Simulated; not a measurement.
Initial-state core-level shifts of neutral californium when its valence configuration changes from [Rn] 5f10 7s2. All-electron calculation, non-relativistic Kohn-Sham, BLYP, spin-polarised, spherical densities, point nucleus; open shells are filled with parallel spins first (spin-orbit coupling, left out, can overturn this in heavy ions); relativity is left out, which matters for an element this heavy. Program: a radial shooting solver on a logarithmic mesh with Libxc functionals. Shifts are changes of the shell-averaged eigenvalues in eV (positive: less bound); the change of the density at the nucleus, which sets a Mossbauer isomer shift, is in e/bohr^3, on a base of 6.808e+05.

valence,2s,4d,4f,5d,density at nucleus
5f10 7s1 7p1,-0.934,-0.935,-0.935,-0.934,-7.67
5f8 6d2 7s2,-12.797,-13.162,-13.264,-11.673,+27.37
5f10 7s1.5 7p0.5,-0.509,-0.509,-0.509,-0.508,-3.58
5f8 7s2 7p2,-19.890,-20.167,-20.264,-18.674,+41.35
5f10 6d1 7s1,+1.831,+1.816,+1.814,+1.848,-10.16
5f10 6d0.5 7s1.5,+0.977,+0.968,+0.967,+0.985,-5.58
5f9 6d1 7s2,-6.348,-6.528,-6.573,-5.872,+13.60
5f11 7s1,+8.043,+8.198,+8.229,+7.774,-22.07
5f7 6d1 7s2 7p2,-26.809,-27.261,-27.426,-24.729,+56.21

Cost: 10 timed runs behind this took 0.37 to 0.41 s of wall time each (median 0.38 s), on one thread (processor not recorded).
